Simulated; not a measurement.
Polarisabilities and homonuclear dispersion coefficients (atomic units). All-electron calculation, non-relativistic Kohn-Sham, LDA (Slater exchange, Perdew-Wang correlation), spin-polarised, spherical densities, point nucleus; open shells are filled with parallel spins first (spin-orbit coupling, left out, can overturn this in heavy ions). Program: a radial shooting solver on a logarithmic mesh with Libxc functionals. Response by self-consistent Sternheimer equations with the Hartree and adiabatic LDA kernel. For heavy and open-shell atoms this level of theory can miss by tens of per cent. "Uncoupled" leaves out the induced potential. Quadrupole and octupole values are given only where no p, d or f shell is open.

| species | configuration | alpha1 (bohr^3) | alpha1, uncoupled | C6 | recommended alpha1 |
|---|---|---|---|---|---|
| Sb2+ | [Kr] 4d10 5s2 5p1 | 16.52 | 29.95 | 103.7 | - |
| Md2+ | [Rn] 5f13 | 8.224 | 17.08 | 63.24 | - |
| Fe | [Ar] 3d6 4s2 | 58.50 | 107.1 | 514.9 | 62 +/- 4 |
| Fm2+ | [Rn] 5f12 | 8.597 | 17.93 | 66.98 | - |
| Pa+ | [Rn] 5f2 7s2 | 130.4 | 263.9 | 1920 | - |
| V | [Ar] 3d3 4s2 | 85.09 | 160.1 | 896.5 | 87 +/- 10 |
| Tc | [Kr] 4d5 5s2 | 84.82 | 165.5 | 968.7 | 79 +/- 10 |
| Am | [Rn] 5f7 7s2 | 244.7 | 481.2 | - | 131 +/- 25 |
| Np | [Rn] 5f4 6d1 7s2 | 217.3 | 450.2 | - | 151 +/- 20 |

Recommended values: Schwerdtfeger and Nagle, table of static dipole polarisabilities (2023 update), measured or computed.

Beside tabulated values, note that relativity, absent from the non-relativistic runs, is large for the heavy elements.

Time and hardware: 9 timed runs behind this needed 1.3 to 4.8 s of wall time each (median 4.4 s), on one thread (processor not recorded).
